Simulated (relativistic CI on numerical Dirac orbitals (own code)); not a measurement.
Electric-dipole lines of Ac XLV

These numbers are calculated, not measured: Dirac-Coulomb-Breit CI, separate exchange-only KLI orbitals for each configuration, model QED (radiative potential, 1s self-energy scaled to tabulated hydrogen-like ionisation energies), unscaled Slater integrals (own radial code, finite nucleus).

CI space (outside the closed core [Ar] 3d10): 4s²4p⁶4d⁹, 4s²4p⁶4d⁸4f, 4s²4p⁵4d¹⁰, 4s²4p⁵4d⁹4f, 4s4p⁶4d¹⁰, 4s4p⁶4d⁹4f, 4s²4p⁶4d⁸5s, 4s²4p⁶4d⁷4f5s, 4s²4p⁶4d⁸5p, 4s²4p⁵4d⁹5s, 4s²4p⁶4d⁸5f, 4s²4p⁶4d⁷5s5p, 4p⁶4d¹⁰4f, 4s²4p⁵4d⁹5d, 4s4p⁶4d⁹5s, 4s²4p⁶4d⁸6p, 4p⁶4d¹⁰5p, 4p⁶4d⁹4f², 4p⁶4d⁸4f³, 4p⁵4d¹⁰4f², 4p⁵4d⁹4f³, 4p⁶4d⁸4f²5s, 4p⁶4d¹⁰5s, 4p⁵4d¹⁰4f5s, 4p⁶4d⁹5s², 4p⁶4d⁸4f5s², 4p⁵4d¹⁰5s², 4p⁵4d⁹4f5s². Double excitations out of closed p, d and f shells are left out; levels of such configurations are missing from the list, as are those of other unlisted configurations, and high levels can miss mixing partners. These lack a partner that the ground configuration has and come out too high: 4s²4p⁶4d⁸5p, 4s²4p⁵4d⁹5s, 4s²4p⁶4d⁸5f, 4s²4p⁵4d⁹5d, 4s²4p⁶4d⁸6p.

| λ vac (Å) | Lower | Upper | A (s⁻¹) | E lower (Ry) | E upper (Ry) |
| --- | --- | --- | --- | --- | --- |
| 12.718 | 4s²4p⁶4d⁹ ²D5/2 [1] | 4s²4p⁵4d⁹5s ²F°7/2 [308] | 3.91e+12 | 0.0000 | 71.6494 |
| 14.318 | 4s²4p⁶4d⁹ ²D5/2 [1] | 4s²4p⁶4d⁸5p ²P°3/2 [235] | 5.13e+12 | 0.0000 | 63.6428 |
| 14.330 | 4s²4p⁶4d⁹ ²D3/2 [2] | 4s²4p⁶4d⁸5p ²F°5/2 [250] | 4.42e+12 | 3.3779 | 66.9701 |
| 14.363 | 4s²4p⁶4d⁹ ²D5/2 [1] | 4s²4p⁶4d⁸5p ²D°5/2 [230] | 3.37e+12 | 0.0000 | 63.4452 |
| 14.404 | 4s²4p⁶4d⁹ ²D5/2 [1] | 4s²4p⁶4d⁸5p ²D°5/2 [228] | 3.34e+12 | 0.0000 | 63.2661 |
| 14.413 | 4s²4p⁶4d⁹ ²D5/2 [1] | 4s²4p⁶4d⁸5p ²F°7/2 [225] | 2.48e+12 | 0.0000 | 63.2244 |
| 15.093 | 4s²4p⁶4d⁹ ²D5/2 [1] | 4s²4p⁶4d⁸5p ²F°7/2 [211] | 4.11e+12 | 0.0000 | 60.3749 |
| 15.165 | 4s²4p⁶4d⁹ ²D3/2 [2] | 4s²4p⁶4d⁸5p ²D°3/2 [231] | 6.14e+12 | 3.3779 | 63.4682 |
| 25.478 | 4s²4p⁶4d⁹ ²D3/2 [2] | 4s²4p⁵4d¹⁰ ²P°1/2 [85] | 1.19e+13 | 3.3779 | 39.1445 |
| 25.831 | 4s²4p⁶4d⁸4f ²K°15/2 [52] | 4s²4p⁵4d⁹4f ²I13/2 [196] | 5.42e+12 | 24.2003 | 59.4783 |
| 25.859 | 4s²4p⁶4d⁸4f ²K°13/2 [37] | 4s²4p⁵4d⁹4f ²I11/2 [184] | 5.41e+12 | 23.3013 | 58.5409 |
| 25.949 | 4s²4p⁶4d⁸4f ²I°13/2 [62] | 4s²4p⁵4d⁹4f ²H11/2 [205] | 4.73e+12 | 24.9973 | 60.1146 |
| 28.804 | 4s²4p⁵4d¹⁰ ²P°3/2 [10] | 4s4p⁶4d¹⁰ ²S1/2 [163] | 6.14e+12 | 20.1635 | 51.8006 |
| 31.209 | 4s²4p⁶4d⁸4f ⁴P°3/2 [4] | 4s²4p⁵4d⁹4f ²D5/2 [159] | 1.22e+12 | 19.4474 | 48.6461 |
| 31.994 | 4s²4p⁵4d¹⁰ ²P°3/2 [10] | 4s²4p⁵4d⁹4f ²D5/2 [159] | 4.55e+12 | 20.1635 | 48.6461 |
| 32.031 | 4s²4p⁵4d¹⁰ ²P°3/2 [10] | 4s²4p⁵4d⁹4f ²P3/2 [158] | 4.03e+12 | 20.1635 | 48.6134 |
| 33.705 | 4s²4p⁶4d⁹ ²D5/2 [1] | 4s²4p⁶4d⁸4f ²P°3/2 [74] | 8.63e+12 | 0.0000 | 27.0362 |
| 33.845 | 4s²4p⁶4d⁹ ²D5/2 [1] | 4s²4p⁶4d⁸4f ²F°7/2 [73] | 7.74e+12 | 0.0000 | 26.9248 |
| 33.945 | 4s²4p⁶4d⁹ ²D5/2 [1] | 4s²4p⁶4d⁸4f ²D°5/2 [72] | 7.59e+12 | 0.0000 | 26.8452 |
| 33.951 | 4s²4p⁶4d⁹ ²D3/2 [2] | 4s²4p⁶4d⁸4f ²F°5/2 [84] | 7.79e+12 | 3.3779 | 30.2188 |
| 34.416 | 4s²4p⁶4d⁹ ²D3/2 [2] | 4s²4p⁶4d⁸4f ²D°3/2 [83] | 7.13e+12 | 3.3779 | 29.8557 |
| 37.517 | 4s²4p⁶4d⁹ ²D3/2 [2] | 4s²4p⁶4d⁸4f ²P°1/2 [77] | 2.14e+12 | 3.3779 | 27.6672 |
| 40.621 | 4s²4p⁶4d⁸4f ⁴P°3/2 [4] | 4s²4p⁵4d⁹4f ⁴P1/2 [104] | 1.83e+12 | 19.4474 | 41.8810 |
| 40.800 | 4s²4p⁶4d⁸4f ²H°11/2 [20] | 4s²4p⁵4d⁹4f ²G9/2 [122] | 1.13e+12 | 20.9977 | 43.3326 |
| 40.888 | 4s²4p⁶4d⁸4f ⁴F°5/2 [3] | 4s²4p⁵4d⁹4f ⁴D3/2 [100] | 9.39e+11 | 19.4036 | 41.6907 |
| 40.916 | 4s²4p⁶4d⁸4f ⁴I°15/2 [15] | 4s²4p⁵4d⁹4f ⁴H13/2 [117] | 2.15e+12 | 20.5510 | 42.8224 |
| 40.994 | 4s²4p⁶4d⁸4f ²I°13/2 [6] | 4s²4p⁵4d⁹4f ²H11/2 [107] | 2.10e+12 | 19.8179 | 42.0472 |
| 41.084 | 4s²4p⁶4d⁸4f ⁴H°13/2 [18] | 4s²4p⁵4d⁹4f ⁴G11/2 [118] | 1.61e+12 | 20.7582 | 42.9387 |
| 41.116 | 4s²4p⁶4d⁸4f ²H°9/2 [13] | 4s²4p⁵4d⁹4f ²G7/2 [116] | 1.17e+12 | 20.4671 | 42.6304 |
| 41.191 | 4s²4p⁶4d⁸4f ⁴G°11/2 [23] | 4s²4p⁵4d⁹4f ²G9/2 [126] | 1.18e+12 | 21.5676 | 43.6905 |
| 41.228 | 4s²4p⁶4d⁸4f ⁴F°7/2 [5] | 4s²4p⁵4d⁹4f ⁴F5/2 [98] | 9.85e+11 | 19.5675 | 41.6706 |
| 41.238 | 4s²4p⁶4d⁸4f ⁴H°11/2 [9] | 4s²4p⁵4d⁹4f ²G9/2 [109] | 1.28e+12 | 20.0247 | 42.1225 |
| 41.263 | 4s²4p⁶4d⁸4f ⁴G°9/2 [8] | 4s²4p⁵4d⁹4f ²F7/2 [105] | 7.62e+11 | 19.8841 | 41.9685 |
| 41.575 | 4s²4p⁶4d⁸4f ⁴G°9/2 [8] | 4s²4p⁵4d⁹4f ⁴D7/2 [101] | 8.33e+11 | 19.8841 | 41.8025 |
| 41.646 | 4s²4p⁶4d⁹ ²D5/2 [1] | 4s²4p⁶4d⁸4f ⁴G°7/2 [27] | 2.88e+11 | 0.0000 | 21.8811 |
| 41.929 | 4s²4p⁶4d⁸4f ⁴I°13/2 [45] | 4s²4p⁵4d⁹4f ⁴H11/2 [143] | 1.24e+12 | 23.9459 | 45.6797 |
| 42.005 | 4s²4p⁶4d⁸4f ⁴I°11/2 [33] | 4s²4p⁵4d⁹4f ⁴H9/2 [133] | 1.12e+12 | 23.0781 | 44.7722 |
| 42.256 | 4s²4p⁶4d⁸4f ²K°13/2 [37] | 4s²4p⁵4d⁹4f ²I11/2 [134] | 1.27e+12 | 23.3013 | 44.8664 |
| 42.282 | 4s²4p⁶4d⁸4f ²K°15/2 [52] | 4s²4p⁵4d⁹4f ²I13/2 [146] | 1.24e+12 | 24.2003 | 45.7525 |
| 43.405 | 4s²4p⁶4d⁸4f ⁴F°7/2 [5] | 4s²4p⁵4d⁹4f ⁴F7/2 [89] | 4.03e+11 | 19.5675 | 40.5622 |
| 43.475 | 4s²4p⁶4d⁸4f ⁴G°9/2 [8] | 4s²4p⁵4d⁹4f ⁴G9/2 [90] | 5.33e+11 | 19.8841 | 40.8449 |
| 43.557 | 4s²4p⁶4d⁸4f ⁴H°11/2 [9] | 4s²4p⁵4d⁹4f ⁴H11/2 [92] | 4.72e+11 | 20.0247 | 40.9462 |
| 43.726 | 4s²4p⁶4d⁸4f ²H°9/2 [13] | 4s²4p⁵4d⁹4f ²H9/2 [97] | 7.67e+11 | 20.4671 | 41.3075 |
| 44.209 | 4s²4p⁶4d⁸4f ²I°13/2 [6] | 4s²4p⁵4d⁹4f ²I13/2 [88] | 4.98e+11 | 19.8179 | 40.4305 |
| 44.630 | 4s²4p⁶4d⁸4f ⁴I°15/2 [15] | 4s²4p⁵4d⁹4f ⁴I15/2 [93] | 4.82e+11 | 20.5510 | 40.9690 |

Terms are leading LS components. Brackets give the number of a level in order of energy, since labels repeat. The list gives strong lines, with weight on those to low levels, without lines whose two gauges differ by over a factor of 2.5, among the lowest 400 of 6322 levels, so that lines to higher ones, which can be the strongest, are missing. Levels whose partners in the same complex of configurations lie outside the list can be far off, and so can their lines. Rates are taken at the computed energies, electric ones in the length gauge.

At this charge energies of transitions that change n are usually good to better than 1 %, and those within a shell (Δn = 0) to a few per cent.

LS names give the leading component of a level, which can be under half, so a name can repeat, a term be missing and a line seem to break the LS rules.

The calculation behind this took 8.7 s (wall time) on one thread of Arm Neoverse V1. The host was shared with other jobs.
